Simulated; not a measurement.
Nudged elastic band run: F2GeH4

Input:

```yaml
crystal:
  periodic: [false, false, false]
  atoms:
    - { symbol: Ge, position_ang: [0.416115, -0.193426, -0.012422] }
    - { symbol: H, position_ang: [0.848621, -0.483054, 1.417965] }
    - { symbol: H, position_ang: [1.546658, 0.35943, -0.871665] }
    - { symbol: F, position_ang: [-0.748259, 1.114536, 0.095336] }
    - { symbol: H, position_ang: [-0.318589, -1.348448, -0.678192] }
    - { symbol: F, position_ang: [-2.550365, 0.020436, 1.628529] }
    - { symbol: H, position_ang: [-2.141781, 0.645828, 1.110349] }
basis:
  gaussian: { orbitals: def2-SVP }
hamiltonian:
  xc: hf
neb:
  order_check: false
  images: 7
  f_tol: 0.05
  max_iterations: 60
  final_atoms:
    - { symbol: Ge, position_ang: [-0.40582647, 0.28605201, -0.61019592] }
    - { symbol: H, position_ang: [0.05275773, -1.02818613, 2.98782678] }
    - { symbol: H, position_ang: [0.91722938, 0.89521198, -0.19431369] }
    - { symbol: F, position_ang: [-0.90785423, 1.0358517, -2.06524195] }
    - { symbol: H, position_ang: [-0.47919183, -1.21509891, -0.80061298] }
    - { symbol: F, position_ang: [-1.58915738, 0.73776888, 0.54417609] }
    - { symbol: H, position_ang: [-0.53555719, -0.59629752, 2.82826167] }
  initial_path:
    images:
      - { positions_ang: [[0.416115, -0.193426, -0.012422], [0.848621, -0.483054, 1.417965], [1.546658, 0.35943, -0.871665], [-0.748259, 1.114536, 0.095336], [-0.318589, -1.348448, -0.678192], [-2.550365, 0.020436, 1.628529], [-2.141781, 0.645828, 1.110349]] }
      - { positions_ang: [[0.30458749, -0.13346151, -0.0167497], [0.66488527, -0.39247598, 1.52783308], [1.50699187, 0.30342534, -0.81612715], [-0.78441002, 1.19516195, -0.02951255], [-0.43080508, -1.3086452, -0.65933384], [-2.37678398, 0.00069583, 1.40353016], [-1.83206554, 0.45060157, 1.28026]] }
      - { positions_ang: [[0.19305998, -0.07349702, -0.02107739], [0.48114954, -0.30189795, 1.63770115], [1.46732573, 0.24742068, -0.7605893], [-0.82056104, 1.27578789, -0.15436111], [-0.54302117, -1.2688424, -0.64047568], [-2.20320297, -0.01904434, 1.17853132], [-1.52235008, 0.25537514, 1.450171]] }
      - { positions_ang: [[0.08153247, -0.01353252, -0.02540509], [0.29741381, -0.21131993, 1.74756923], [1.4276596, 0.19141602, -0.70505145], [-0.85671206, 1.35641384, -0.27920966], [-0.65523725, -1.2290396, -0.62161751], [-2.02962195, -0.03878452, 0.95353248], [-1.21263462, 0.06014871, 1.620082]] }
      - { positions_ang: [[-0.02999504, 0.04643197, -0.02973278], [0.11367808, -0.12074191, 1.8574373], [1.38799347, 0.13541136, -0.6495136], [-0.89286307, 1.43703978, -0.40405821], [-0.76745333, -1.1892368, -0.60275935], [-1.85604094, -0.05852469, 0.72853364], [-0.90291916, -0.13507772, 1.789993]] }
      - { positions_ang: [[-0.1239529, 0.10633698, -0.17484857], [0.09844799, -0.34760296, 2.14003467], [1.27030244, 0.32536151, -0.53571362], [-0.89661086, 1.33674276, -0.81935415], [-0.69538796, -1.19570233, -0.65222276], [-1.78932005, 0.1405487, 0.68244425], [-0.81107867, -0.25038267, 2.04956017]] }
      - { positions_ang: [[-0.21791076, 0.16624199, -0.31996435], [0.08321791, -0.57446402, 2.42263204], [1.15261142, 0.51531167, -0.42191364], [-0.90035865, 1.23644574, -1.23465008], [-0.62332258, -1.20216785, -0.70168617], [-1.72259916, 0.33962209, 0.63635487], [-0.71923818, -0.36568762, 2.30912734]] }
      - { positions_ang: [[-0.31186861, 0.226147, -0.46508013], [0.06798782, -0.80132508, 2.70522941], [1.0349204, 0.70526182, -0.30811367], [-0.90410644, 1.13614872, -1.64994602], [-0.55125721, -1.20863338, -0.75114957], [-1.65587827, 0.53869549, 0.59026548], [-0.62739769, -0.48099257, 2.5686945]] }
      - { positions_ang: [[-0.40582647, 0.28605201, -0.61019592], [0.05275773, -1.02818613, 2.98782678], [0.91722938, 0.89521198, -0.19431369], [-0.90785423, 1.0358517, -2.06524195], [-0.47919183, -1.21509891, -0.80061298], [-1.58915738, 0.73776888, 0.54417609], [-0.53555719, -0.59629752, 2.82826167]] }
```

Launched with:

```bash
$ dft run input.yaml --threads 1 --pin off --max-ram 2048MiB --backend cpu --events-out ev --progress --plain --runs-dir out
```

Output, in part (warnings, iteration lines, the closing report on the highest movable image, with atoms numbered from 0):

```
NEB end point (image 0): max|allowed force component| = 2.247e-2 eV/Å (the criterion of neb.relax_end_points is 1.000e-2)
NEB end point (image 8): max|allowed force component| = 1.153e-2 eV/Å (the criterion of neb.relax_end_points is 1.000e-2)
NEB iter   1: max|band force component| = 2.222e1 eV/Å  barrier→ = 4.4294 eV  barrier← = 4.5533 eV  Δτ_max = 0.2000 Å  (301 SCF iters)
NEB iter   2: max|band force component| = 2.305e0 eV/Å  barrier→ = 3.1111 eV  barrier← = 3.2350 eV  Δτ_max = 0.2000 Å  (232 SCF iters)
NEB iter   3: max|band force component| = 1.663e0 eV/Å  barrier→ = 2.5712 eV  barrier← = 2.6951 eV  Δτ_max = 0.2000 Å  (217 SCF iters)
NEB iter   4: max|band force component| = 4.199e0 eV/Å  barrier→ = 2.3090 eV  barrier← = 2.4329 eV  Δτ_max = 0.1000 Å  (220 SCF iters)
NEB iter   5: max|band force component| = 7.084e-1 eV/Å  barrier→ = 2.0729 eV  barrier← = 2.1968 eV  Δτ_max = 0.1962 Å  (220 SCF iters)
NEB iter   6: max|band force component| = 1.286e0 eV/Å  barrier→ = 1.9426 eV  barrier← = 2.0665 eV  CI = image 4  Δτ_max = 0.1614 Å  (222 SCF iters)
NEB iter   7: max|band force component| = 1.817e0 eV/Å  barrier→ = 2.3808 eV  barrier← = 2.5047 eV  CI = image 4  Δτ_max = 0.0919 Å  (226 SCF iters)
NEB iter   8: max|band force component| = 1.418e0 eV/Å  barrier→ = 2.6574 eV  barrier← = 2.7814 eV  CI = image 4  Δτ_max = 0.1618 Å  (224 SCF iters)
NEB iter   9: max|band force component| = 6.674e-1 eV/Å  barrier→ = 2.6026 eV  barrier← = 2.7265 eV  CI = image 4  Δτ_max = 0.0850 Å  (220 SCF iters)
NEB iter  10: max|band force component| = 5.769e-1 eV/Å  barrier→ = 2.6487 eV  barrier← = 2.7727 eV  CI = image 4  Δτ_max = 0.0431 Å  (217 SCF iters)
NEB iter  11: max|band force component| = 1.725e-1 eV/Å  barrier→ = 2.6421 eV  barrier← = 2.7660 eV  CI = image 4  Δτ_max = 0.0603 Å  (213 SCF iters)
NEB iter  12: max|band force component| = 8.394e-2 eV/Å  barrier→ = 2.6319 eV  barrier← = 2.7558 eV  CI = image 4  Δτ_max = 0.0892 Å  (227 SCF iters)
NEB iter  13: max|band force component| = 1.760e-1 eV/Å  barrier→ = 2.6283 eV  barrier← = 2.7522 eV  CI = image 4  Δτ_max = 0.0443 Å  (219 SCF iters)
NEB iter  14: max|band force component| = 1.200e-1 eV/Å  barrier→ = 2.6195 eV  barrier← = 2.7434 eV  CI = image 4  Δτ_max = 0.0443 Å  (227 SCF iters)
NEB iter  15: max|band force component| = 1.411e-1 eV/Å  barrier→ = 2.6127 eV  barrier← = 2.7366 eV  CI = image 4  Δτ_max = 0.0221 Å  (225 SCF iters)
NEB iter  16: max|band force component| = 1.636e-1 eV/Å  barrier→ = 2.6082 eV  barrier← = 2.7321 eV  CI = image 4  Δτ_max = 0.0442 Å  (227 SCF iters)
NEB iter  17: max|band force component| = 1.667e-1 eV/Å  barrier→ = 2.6000 eV  barrier← = 2.7239 eV  CI = image 4  Δτ_max = 0.0444 Å  (218 SCF iters)
NEB iter  18: max|band force component| = 2.053e-1 eV/Å  barrier→ = 2.5900 eV  barrier← = 2.7139 eV  CI = image 4  Δτ_max = 0.0888 Å  (226 SCF iters)
NEB iter  19: max|band force component| = 1.904e-1 eV/Å  barrier→ = 2.5759 eV  barrier← = 2.6998 eV  CI = image 4  Δτ_max = 0.0887 Å  (214 SCF iters)
NEB iter  20: max|band force component| = 2.112e-1 eV/Å  barrier→ = 2.5627 eV  barrier← = 2.6866 eV  CI = image 4  Δτ_max = 0.0887 Å  (225 SCF iters)
NEB iter  21: max|band force component| = 1.849e-1 eV/Å  barrier→ = 2.5490 eV  barrier← = 2.6729 eV  CI = image 4  Δτ_max = 0.0879 Å  (222 SCF iters)
NEB iter  22: max|band force component| = 1.831e-1 eV/Å  barrier→ = 2.5313 eV  barrier← = 2.6552 eV  CI = image 4  Δτ_max = 0.0885 Å  (223 SCF iters)
NEB iter  23: max|band force component| = 1.460e-1 eV/Å  barrier→ = 2.5176 eV  barrier← = 2.6415 eV  CI = image 4  Δτ_max = 0.0888 Å  (222 SCF iters)
NEB iter  24: max|band force component| = 2.488e-1 eV/Å  barrier→ = 2.5129 eV  barrier← = 2.6368 eV  CI = image 4  Δτ_max = 0.0445 Å  (221 SCF iters)
NEB iter  25: max|band force component| = 8.304e-2 eV/Å  barrier→ = 2.5044 eV  barrier← = 2.6283 eV  CI = image 4  Δτ_max = 0.0890 Å  (228 SCF iters)
NEB iter  26: max|band force component| = 5.198e-2 eV/Å  barrier→ = 2.5011 eV  barrier← = 2.6250 eV  CI = image 4  Δτ_max = 0.0882 Å  (223 SCF iters)
NEB iter  27: max|band force component| = 5.217e-2 eV/Å  barrier→ = 2.5000 eV  barrier← = 2.6239 eV  CI = image 4  Δτ_max = 0.0882 Å  (227 SCF iters)
NEB iter  28: max|band force component| = 6.027e-2 eV/Å  barrier→ = 2.4993 eV  barrier← = 2.6232 eV  CI = image 4  Δτ_max = 0.0882 Å  (229 SCF iters)
NEB iter  29: max|band force component| = 5.788e-2 eV/Å  barrier→ = 2.4990 eV  barrier← = 2.6229 eV  CI = image 4  Δτ_max = 0.0885 Å  (224 SCF iters)
NEB iter  30: max|band force component| = 7.087e-2 eV/Å  barrier→ = 2.4989 eV  barrier← = 2.6228 eV  CI = image 4  Δτ_max = 0.0885 Å  (227 SCF iters)
NEB iter  31: max|band force component| = 8.043e-2 eV/Å  barrier→ = 2.4989 eV  barrier← = 2.6228 eV  CI = image 4  Δτ_max = 0.0885 Å  (227 SCF iters)
NEB iter  32: max|band force component| = 9.616e-2 eV/Å  barrier→ = 2.4989 eV  barrier← = 2.6228 eV  CI = image 4  Δτ_max = 0.0442 Å  (221 SCF iters)
NEB iter  33: max|band force component| = 8.644e-2 eV/Å  barrier→ = 2.4989 eV  barrier← = 2.6228 eV  CI = image 4  Δτ_max = 0.0442 Å  (221 SCF iters)
NEB iter  34: max|band force component| = 5.708e-2 eV/Å  barrier→ = 2.4988 eV  barrier← = 2.6228 eV  CI = image 4  Δτ_max = 0.0617 Å  (222 SCF iters)
NEB iter  35: max|band force component| = 2.072e-2 eV/Å  barrier→ = 2.4988 eV  barrier← = 2.6228 eV  CI = image 4  Δτ_max = 0.0000 Å  (500 SCF iters)
Total energy: -61935.35924378 eV, -2276.0824709147 hartree
Atom 0 at    -0.215377     0.032693    -0.083238 Å, force     0.000893    -0.000352     0.000090 eV/Å
Atom 1 at    -0.028040    -0.851467     1.503079 Å, force    -0.000605     0.000807    -0.000646 eV/Å
Atom 2 at     1.181834     0.606590     0.027842 Å, force     0.000251    -0.000067    -0.000237 eV/Å
Atom 3 at    -1.018273     1.217417    -1.057791 Å, force     0.000310    -0.000166     0.000262 eV/Å
Atom 4 at    -0.557216    -1.254972    -0.803705 Å, force    -0.000147    -0.000169     0.000272 eV/Å
Atom 5 at    -1.483545     0.578299     1.354091 Å, force    -0.004167     0.003331    -0.000179 eV/Å
Atom 6 at    -0.826984    -0.213259     1.749622 Å, force     0.003465    -0.003382     0.000437 eV/Å
Dipole moment:     0.390552    -0.428335     0.141614 e Å
```

The forces met the threshold. Neighbouring images differ by up to 1.8 eV, so the band resolves the path poorly. A vibrational analysis at the climbing image gives one clearly imaginary mode, 1611i cm⁻¹: a first-order saddle point. The orbitals stay closed-shell, which can raise the energy where a bond breaks towards radicals; this wasn't checked here.

Final band (atoms are numbered from 1 in the order of the input):

```json
{"image": "0", "path coordinate (Å)": "0.00", "energy (eV)": "0.00", "Ge1–H2 (Å)": "1.52", "F6–H7 (Å)": "0.91", "Ge1–F6 (Å)": "3.40"}
{"image": "1", "path coordinate (Å)": "1.04", "energy (eV)": "0.02", "Ge1–H2 (Å)": "1.52", "F6–H7 (Å)": "0.91", "Ge1–F6 (Å)": "3.52"}
{"image": "2", "path coordinate (Å)": "2.08", "energy (eV)": "0.36", "Ge1–H2 (Å)": "1.53", "F6–H7 (Å)": "0.90", "Ge1–F6 (Å)": "3.46"}
{"image": "3", "path coordinate (Å)": "3.12", "energy (eV)": "0.86", "Ge1–H2 (Å)": "1.55", "F6–H7 (Å)": "0.91", "Ge1–F6 (Å)": "2.81"}
{"image": "4", "path coordinate (Å)": "4.16", "energy (eV)": "2.50", "Ge1–H2 (Å)": "1.83", "F6–H7 (Å)": "1.10", "Ge1–F6 (Å)": "1.99"}
{"image": "5", "path coordinate (Å)": "4.81", "energy (eV)": "0.72", "Ge1–H2 (Å)": "2.21", "F6–H7 (Å)": "1.69", "Ge1–F6 (Å)": "1.76"}
{"image": "6", "path coordinate (Å)": "5.46", "energy (eV)": "0.01", "Ge1–H2 (Å)": "2.74", "F6–H7 (Å)": "2.18", "Ge1–F6 (Å)": "1.72"}
{"image": "7", "path coordinate (Å)": "6.11", "energy (eV)": "-0.11", "Ge1–H2 (Å)": "3.30", "F6–H7 (Å)": "2.67", "Ge1–F6 (Å)": "1.71"}
{"image": "8", "path coordinate (Å)": "6.76", "energy (eV)": "-0.12", "Ge1–H2 (Å)": "3.86", "F6–H7 (Å)": "2.85", "Ge1–F6 (Å)": "1.71"}
```

Run time: 2.4 min on 1 thread of AMD EPYC 9R45 96-Core Processor (Zen 5), with other jobs on the host, peak memory 0.17 GiB.
